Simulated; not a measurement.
The numbers below are computed, except where a source is named.
All-electron atom: Fr72+ in [Ne] 3s2 3p3 (the NIST ground configuration). Code: a radial shooting solver on a logarithmic mesh with Libxc functionals. Model: Dirac Kohn-Sham, PBE, spin-unpolarised, spherical densities, finite nucleus; open shells fill j = l - 1/2 first; Fermi nuclear charge, rms radius 5.6951 fm.

Unscreened Slater integrals over Kohn-Sham orbitals (cm^-1). Large and small components are both included. Empty in this configuration: 3d3/2.

integral,value
"F0(3p3/2,3p3/2)",1290600
"F2(3p3/2,3p3/2)",637490
"F0(3p3/2,3p1/2)",1350200
"G2(3p3/2,3p1/2)",631780
"F0(3p3/2,3s1/2)",1305000
"G1(3p3/2,3s1/2)",837660
"F0(3p3/2,2p3/2)",1707100
"F2(3p3/2,2p3/2)",457140
"G0(3p3/2,2p3/2)",185210
"G2(3p3/2,2p3/2)",203360
"F0(3p3/2,3d3/2)",1374700
"F2(3p3/2,3d3/2)",639820
"G1(3p3/2,3d3/2)",630790
"G3(3p3/2,3d3/2)",431350
"F0(3p1/2,3p1/2)",1423700
"F0(3p1/2,3s1/2)",1367400
"G1(3p1/2,3s1/2)",832780
"F0(3p1/2,2p3/2)",1848900
"G2(3p1/2,2p3/2)",205660
"F0(3p1/2,3d3/2)",1453200
"G1(3p1/2,3d3/2)",768120
"F0(3s1/2,3s1/2)",1323500
"F0(3s1/2,2p3/2)",1721900
"G1(3s1/2,2p3/2)",179520
"F0(3s1/2,3d3/2)",1395600
"G2(3s1/2,3d3/2)",533770
"F0(2p3/2,2p3/2)",3397400
"F2(2p3/2,2p3/2)",1615600
"F0(2p3/2,3d3/2)",1911100
"F2(2p3/2,3d3/2)",638830
"G1(2p3/2,3d3/2)",583380
"G3(2p3/2,3d3/2)",337140
"F0(3d3/2,3d3/2)",1523400
"F2(3d3/2,3d3/2)",784560

Run time: the run behind this needed 0.06 s of wall time on one thread (processor not recorded).
